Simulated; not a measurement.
Task: The mean radii <r> (bohr) of the occupied orbitals of an atom or ion are listed with their occupations. All-electron calculation, Dirac Kohn-Sham, PBE, spin-unpolarised, spherical densities, point nucleus. Program: a radial shooting solver on a logarithmic mesh with Libxc functionals.

orbital      occ.      <r>
1s1/2           2  0.01008
2s1/2           2  0.04145
2p1/2           2  0.03247
2p3/2           4  0.04557
3s1/2           2   0.1098
3p1/2           2   0.1020
3p3/2           4   0.1253
3d3/2           4   0.1069
3d5/2           6   0.1133
4s1/2           2   0.2359
4p1/2           2   0.2322
4p3/2           4   0.2751
4d3/2           4   0.2667
4d5/2           6   0.2782
4f5/2           6   0.2577
4f7/2           8   0.2631
5s1/2           2   0.4690
5p1/2           2   0.4788
5p3/2           4   0.5641
5d3/2           4   0.5998
5d5/2           6   0.6259
6s1/2           2   0.9736
6p1/2           2    1.050
5f5/2           6   0.7448
5f7/2           8   0.7634
6p3/2           4    1.294
7s1/2           1    2.539
6d3/2         3.2    1.778
6d5/2         4.8    1.934
7p1/2    0.333333    3.335
7p3/2    0.666667    4.838

Name the element and its charge. Open shells, if any, are shared by 2j + 1.

Result: Z = 110, darmstadtium, charge 0: Ds in [Rn] 5f14 6d8 7s1 7p1. The 1s radius gives Z: for a bare nucleus <r> = (2 gamma + 1)/(2Z) with gamma = sqrt(1 - (Z/c)^2), 0.009967 bohr for Z = 110, and screening makes it slightly larger (0.01008 here). The occupations add up to 110, and the charge is Z minus that.

Time and hardware: the calculation behind this took 0.34 s on one thread of Arm Neoverse N1. The host was shared with other jobs, which can slow a run.
